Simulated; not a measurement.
Reactions of C$_{3}$H$_{4}$F$_{4}$, SMILES `FC(F)CC(F)F`.

Program: an electronic-structure code. Geometries: PBE0-D4/def2-TZVP. ΔE: electronic, gas phase. CBS: MP2 limit from def2 TZ/QZ plus the TZ coupled-cluster correction, frozen cores. This one scheme is used for every species, atoms too. For atomizations the MP2-based limit and the directly extrapolated one differ by several kJ/mol either way, and by 10 to 25 for some Ge, Se and Sn compounds, so smaller differences from it don't rank the levels. DFT in def2-TZVPP. No spin–orbit coupling; open shells (•) take unrestricted orbitals. Spin–orbit coupling would lower the free atoms: a little for C, F. For Br outer-core shells are correlated without core-valence functions, so the limit isn't a true one: a few kJ/mol of doubt a bond, and 10 to 20 or more in all where bonds break to atoms. Scalar relativity is left out up to krypton. One conformer a species, not always the lowest.

```
                                             reaction  CCSD(T)/CBS(def2) (kJ/mol)
`FC(F)CC(F)F` + `OCF` → `FCOCC(F)F` + difluoromethane                           ?
            `FC(F)CC(F)F` + H₂O → `OC(F)F` + `CC(F)F`                          -5
           `FC(F)CC(F)F` + HCl → `FC(F)Cl` + `CC(F)F`                           ?
    `FC(F)CC(F)F` + NH₃ → `NCC(F)F` + difluoromethane                          53
 `FC(F)CC(F)F` + fluoromethane → `FCC(F)CC(F)F` + H–F                         -29
   `FC(F)CC(F)F` + HBr → `FC(F)CBr` + difluoromethane                           ?
                   `FC(F)CC(F)F` → 3 C• + 4 F• + 4 H•                        4418
                   `FC(F)CC(F)F` → `F[C]F` + `CC(F)F`                         248
                  `FC(F)CC(F)F` → `FCC(F)F` + `[CH]F`                         426
  `FC(F)CC(F)F` + `FCOCF` → `FCOC(F)C(F)F` + `CC(F)F`                          -2
```

(1) Fill in the missing values. (Best estimate.)

Largest T1 diagnostic: 0.018, for `[CH]F`.

Answers

(1) The program gave: `FC(F)CC(F)F` + `OCF` → `FCOCC(F)F` + difluoromethane: +64.7 kJ/mol; `FC(F)CC(F)F` + HCl → `FC(F)Cl` + `CC(F)F`: +32.9 kJ/mol; `FC(F)CC(F)F` + HBr → `FC(F)CBr` + difluoromethane: +47.7 kJ/mol.

Wall-clock times of runs on species here (2 to 14 atoms): PBE0-D4/def2-TZVPP single point (21 runs), 0.15 to 2.9 s each on 2 to 4 threads, plus one NVIDIA H100 GPU for 3 of the runs; PBE0-D4/def2-TZVP relaxation (21 runs), 0.65 s to 2.5 min each on 2 to 4 threads, plus one NVIDIA H100 GPU for 3 of the runs. They ran on various AMD EPYC and Arm Neoverse processors (where recorded). Some hosts and some GPUs were shared with other jobs. The program was a development build.
